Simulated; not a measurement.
Reactions of `FC([SiH3])(Cl)Br`.

Isolated molecules relaxed with PBE0-D4/def2-TZVP; ΔE leaves out vibrations. CBS: MP2 limit from def2 TZ/QZ plus the TZ coupled-cluster correction, frozen cores. DFT in def2-TZVPP. For Br, Ge, Se outer-core shells are correlated without core-valence functions, which leaves a few kJ/mol of doubt a bond. Scalar relativity is left out up to krypton. Each species was taken in one conformer, which may not be the lowest.

```json
{"reaction": "`FC([SiH3])(Cl)Br` + `NN[SiH3]` → `NN([SiH3])[SiH3]` + `FC(Cl)Br`", "ωB97M-V (eV)": "-0.69"}
{"reaction": "`FC([SiH3])(Cl)Br` + `[OH][GeH]([F])[SH]` → `[OH][GeH]([F])[S][SiH3]` + `FC(Cl)Br`", "ωB97M-V (eV)": "-0.78"}
{"reaction": "`FC([SiH3])(Cl)Br` + `[Cl][Al]1[CH2]C[O]1` → `[SiH3][Al]1[CH2]C[O]1` + `FC(Cl)(Cl)Br`", "ωB97M-V (eV)": "2.41"}
{"reaction": "`FC([SiH3])(Cl)Br` + `BSC(=C)Cl` → `BSC(=C)[SiH3]` + `FC(Cl)(Cl)Br`", "ωB97M-V (eV)": "0.00"}
{"reaction": "`FC([SiH3])(Cl)Br` + `N=C(O)F` → `N=C(F)O[SiH3]` + `FC(Cl)Br`", "ωB97M-V (eV)": "-0.79"}
{"reaction": "`FC([SiH3])(Cl)Br` + `CO[SiH](O)F` → `CO[SiH](F)O[SiH3]` + `FC(Cl)Br`", "ωB97M-V (eV)": "-1.20"}
{"reaction": "`FC([SiH3])(Cl)Br` + `S[SiH]1CO1` → `[SiH3]S[SiH]1CO1` + `FC(Cl)Br`", "ωB97M-V (eV)": "-0.77"}
{"reaction": "`FC([SiH3])(Cl)Br` + `N=CCF` → `FC/C=N\\[SiH3]` + `FC(Cl)Br`", "ωB97M-V (eV)": "-0.41"}
{"reaction": "`FC([SiH3])(Cl)Br` + `N=C(Cl)[SeH]` → `N=C([SiH3])[SeH]` + `FC(Cl)(Cl)Br`", "ωB97M-V (eV)": "0.27"}
```

Give the CCSD(T)/CBS values in the same order. (Best estimate.)

The program gave: -0.70, -0.78, 2.40, 0.02, -0.80, -1.20, -0.77, -0.37, 0.27 eV.

Largest T1 diagnostic: 0.014, for `[SiH3][Al]1[CH2]C[O]1`.

Wall-clock times of runs on species here (5 to 13 atoms): PBE0-D4/def2-TZVPP single point (21 runs), 0.9 to 8 s each on 2 to 4 threads, plus one NVIDIA H100 GPU for one of the runs; PBE0-D4/def2-TZVP vibrational analysis (12 runs), 30 s to 3.4 min each on 2 to 4 threads. They ran on various AMD EPYC, Arm Neoverse and Intel Xeon processors (where recorded). Some hosts and some GPUs were shared with other jobs. The program was a development build.
